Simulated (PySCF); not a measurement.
## Mt¹⁰²⁺: ionisation energy

Mt¹⁰²⁺ [He] 2s2 2p3 [2p1/2^2 2p3/2^1, M_J = 3/2] → Mt¹⁰³⁺ [He] 2s2 2p2 [2p1/2^2, M_J = 0], as a difference of total energies. Computed with PySCF 2.14 in an even-tempered Gaussian basis (15 s from 120 bohr⁻², ratio 2.4; 14 p from 160 bohr⁻², ratio 2.4; 5 d from 500 bohr⁻², ratio 2.6; 4 f from 760 bohr⁻², ratio 2.6), with the two-component X2C-1e Hamiltonian. Correlated levels: nothing frozen; the 24 highest virtual spinors dropped. "Screened" scales the spin-orbit matrix elements by Boettger's factors to mimic the two-electron term; Breit and QED terms are absent.

```
                    method  ionisation energy (eV)
           GHF (spin-free)                 40684.7
          GMP2 (spin-free)                 40685.6
 GHF (screened spin-orbit)                 38338.8
GMP2 (screened spin-orbit)                 38339.8
```

For this ion Breit and QED terms and the two-electron picture change, all absent here, outweigh the correlation shift from GHF to GMP2.

The spin-free rows relax to the high-spin LS determinant and lack the spin-orbit shift.

The labels give the starting determinants; with spin-orbit coupling the two ends relaxed to ⟨J²⟩ = 3.75, ⟨L²⟩ = 2.71, ⟨S²⟩ = 1.48 and ⟨J²⟩ = 0.00, ⟨L²⟩ = 1.33, ⟨S²⟩ = 1.33.

For comparison: 38300 ± 500 eV (theoretical estimate listed by NIST; NIST Atomic Spectra Database, ionization energies).
